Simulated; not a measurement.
All-electron atom: Bk+ in [Rn] 5f9 7s1.

All-electron calculation, Dirac Kohn-Sham, exchange-only PBE, spin-unpolarised, spherical densities, finite nucleus; open shells fill j = l - 1/2 first; Fermi nuclear charge, rms radius 5.82 fm (estimated from 0.836 A^(1/3) + 0.57 fm). Program: a radial shooting solver on a logarithmic mesh with Libxc functionals.

Energy parts (eV):
| part | energy |
|---|---|
| total | -876012.43 |
| kinetic | 1104740.09 |
| electron-nucleus | -2290309.09 |
| Hartree | 323773.06 |
| exchange | -14216.50 |

Orbitals (lengths in bohr, moments of r in powers of bohr):
[
 {"orbital": "1s1/2", "occ.": "2", "eigenvalue (eV)": "-131705.3", "<r^2>": "0.0002249", "small-component weight": "1.44e-01"},
 {"orbital": "2s1/2", "occ.": "2", "eigenvalue (eV)": "-25109.41", "<r^2>": "0.003282", "small-component weight": "3.44e-02"},
 {"orbital": "2p1/2", "occ.": "2", "eigenvalue (eV)": "-24290.01", "<r^2>": "0.002229", "small-component weight": "3.46e-02"},
 {"orbital": "2p3/2", "occ.": "4", "eigenvalue (eV)": "-19293.74", "<r^2>": "0.003388", "small-component weight": "2.86e-02"},
 {"orbital": "3s1/2", "occ.": "2", "eigenvalue (eV)": "-6447.496", "<r^2>": "0.02127", "small-component weight": "1.19e-02"},
 {"orbital": "3p1/2", "occ.": "2", "eigenvalue (eV)": "-6066.149", "<r^2>": "0.01897", "small-component weight": "1.19e-02"},
 {"orbital": "3p3/2", "occ.": "4", "eigenvalue (eV)": "-4899.044", "<r^2>": "0.02503", "small-component weight": "1.01e-02"},
 {"orbital": "3d3/2", "occ.": "4", "eigenvalue (eV)": "-4293.946", "<r^2>": "0.01865", "small-component weight": "9.99e-03"},
 {"orbital": "3d5/2", "occ.": "6", "eigenvalue (eV)": "-4064.571", "<r^2>": "0.02024", "small-component weight": "9.56e-03"},
 {"orbital": "4s1/2", "occ.": "2", "eigenvalue (eV)": "-1694.995", "<r^2>": "0.09753", "small-component weight": "4.41e-03"},
 {"orbital": "4p1/2", "occ.": "2", "eigenvalue (eV)": "-1518.805", "<r^2>": "0.09651", "small-component weight": "4.31e-03"},
 {"orbital": "4p3/2", "occ.": "4", "eigenvalue (eV)": "-1206.454", "<r^2>": "0.1228", "small-component weight": "3.62e-03"},
 {"orbital": "4d3/2", "occ.": "4", "eigenvalue (eV)": "-926.2632", "<r^2>": "0.1205", "small-component weight": "3.41e-03"},
 {"orbital": "4d5/2", "occ.": "6", "eigenvalue (eV)": "-869.9193", "<r^2>": "0.1286", "small-component weight": "3.25e-03"},
 {"orbital": "4f5/2", "occ.": "6", "eigenvalue (eV)": "-500.8297", "<r^2>": "0.1186", "small-component weight": "2.91e-03"},
 {"orbital": "4f7/2", "occ.": "8", "eigenvalue (eV)": "-485.5009", "<r^2>": "0.1224", "small-component weight": "2.84e-03"},
 {"orbital": "5s1/2", "occ.": "2", "eigenvalue (eV)": "-387.6132", "<r^2>": "0.4055", "small-component weight": "1.49e-03"},
 {"orbital": "5p1/2", "occ.": "2", "eigenvalue (eV)": "-316.1963", "<r^2>": "0.4347", "small-component weight": "1.39e-03"},
 {"orbital": "5p3/2", "occ.": "4", "eigenvalue (eV)": "-237.6401", "<r^2>": "0.5539", "small-component weight": "1.14e-03"},
 {"orbital": "5d3/2", "occ.": "4", "eigenvalue (eV)": "-132.7505", "<r^2>": "0.6816", "small-component weight": "9.31e-04"},
 {"orbital": "5d5/2", "occ.": "6", "eigenvalue (eV)": "-121.0669", "<r^2>": "0.7319", "small-component weight": "8.75e-04"},
 {"orbital": "5f5/2", "occ.": "6", "eigenvalue (eV)": "-9.4314", "<r^2>": "1.909", "small-component weight": "4.25e-04"},
 {"orbital": "5f7/2", "occ.": "3", "eigenvalue (eV)": "-7.9903", "<r^2>": "2.113", "small-component weight": "3.99e-04"},
 {"orbital": "6s1/2", "occ.": "2", "eigenvalue (eV)": "-59.2183", "<r^2>": "1.993", "small-component weight": "3.56e-04"},
 {"orbital": "6p1/2", "occ.": "2", "eigenvalue (eV)": "-38.3696", "<r^2>": "2.518", "small-component weight": "2.82e-04"},
 {"orbital": "6p3/2", "occ.": "4", "eigenvalue (eV)": "-26.3381", "<r^2>": "3.546", "small-component weight": "1.99e-04"},
 {"orbital": "6d3/2", "occ.": "0", "eigenvalue (eV)": "-6.1877", "<r^2>": "11.29", "small-component weight": "6.25e-05"},
 {"orbital": "6d5/2", "occ.": "0", "eigenvalue (eV)": "-5.6634", "<r^2>": "13.02", "small-component weight": "5.31e-05"},
 {"orbital": "7s1/2", "occ.": "1", "eigenvalue (eV)": "-8.7189", "<r^2>": "15.54", "small-component weight": "4.19e-05"},
 {"orbital": "7p1/2", "occ.": "0", "eigenvalue (eV)": "-5.5466", "<r^2>": "24.88", "small-component weight": "2.50e-05"},
 {"orbital": "7p3/2", "occ.": "0", "eigenvalue (eV)": "-4.6437", "<r^2>": "32.94", "small-component weight": "1.94e-05"}
]

The highest occupied level is 5f7/2 at -7.990 eV. Summed over all electrons, <r^2> = 71.77 bohr^2, which gives a Langevin (diamagnetic) susceptibility term of -56.8 x 10^-6 cm^3/mol.

Run time: the run behind this needed 0.23 s of wall time on one thread (processor not recorded).
